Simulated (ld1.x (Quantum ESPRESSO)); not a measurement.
Which change was made? (Np, RRKJ)

```
Element                 : neptunium (Np)
Generator               : ld1.x (Quantum ESPRESSO) 7.5
Type                    : norm-conserving RRKJ (Kleinman–Bylander form)
Functional              : PBE
Relativity              : fully relativistic
Frozen core             : [Xe] 4f14 5d10
Valence charge          : 15
Reference configuration : 5f3 6s2 6p6 6d2 7s2 7p0
Partial waves           : 6s (bound): rc 2.00 bohr; 6d (bound): rc 2.50 bohr; 5f (bound): rc 1.60 bohr; 6p (bound): rc 1.70 bohr
Local potential         : the p channel
Core correction         : none
rho0                    : 0.005
```

Open shells are filled in proportion to 2j + 1 (rel_dist='average').

Occupied shells without a wave of their own: 7s. They enter only through the test configuration that unscreens the potential.

Cutoffs, loose and tight: the cutoffs (Ry, on a coarse ladder) from which the occupation-weighted sum of valence levels, in a spherical-Bessel basis at the reference potential, stays within 10 and 1 mRy of its value at 400 Ry. They do not see the model core or the augmentation charge, which bear on the density cutoff. Test errors are all-electron minus pseudo excitation energies from the reference, over the configurations 5f4 6s2 6p6 6d1 7s2 7p0; 5f4 6s2 6p6 6d1 7s1 7p0; 5f4 6s2 6p6 6d1 7s0 7p0; 5f4 6s1 6p6 6d1 7s2 7p0; 5f5 6s2 6p6 6d1 7s0 7p0; 5f3 6s2 6p6 6d1 7s2 7p0; 5f4 6s2 6p6 6d1 7s1.5 7p0; variants that change the core or the reference have their own tests. The largest error is taken over the tests solved by every variant that gives reliable tests at all, those not shown here included: 5f3 6s2 6p6 6d1 7s2 7p0; 5f4 6s1 6p6 6d1 7s2 7p0; 5f4 6s2 6p6 6d1 7s0 7p0; 5f4 6s2 6p6 6d1 7s1 7p0; 5f5 6s2 6p6 6d1 7s0 7p0.

The base gives: outcome: generated, misses its reference levels by 7.24 eV; bound ghosts: not determined; largest test error (meV): -409.

On the changes marked as counting shells twice: ld1.x takes every shell without a wave as core, so the model core holds the marked electrons as well and exchange and correlation see them twice. This cancels in the reference configuration, but the file is broken for other ones, and its errors say nothing about a proper core correction.

After one change the result is: outcome: generated, misses its reference levels by 7.24 eV; bound ghosts: not determined; largest test error (meV): -968. Which change was it?
A. core correction a·sin(br)/r model core inside 1.06 bohr (7s counted twice)
B. type TM semilocal; scalar-relativistic; rho0 0
C. wave 6p (bound): rc 1.70 bohr becomes 6p (bound): rc 1.22 bohr

A. The others give: wave 6p (bound): rc 1.70 bohr becomes 6p (bound): rc 1.22 bohr → outcome: generated, misses its reference levels by 8.69 eV; bound ghosts: not determined; largest test error (meV): no test is counted, since the test run did not reproduce the reference configuration | type TM semilocal; scalar-relativistic; rho0 0 → outcome: generated, misses its reference levels by 0.69 eV; cutoff, loose: 100 Ry; cutoff, tight: 110 Ry; bound ghosts: none; largest test error (meV): -1797.

Cost: 4 timed runs behind this took 2.8 to 12 s of wall time each, on one thread (processor not recorded).
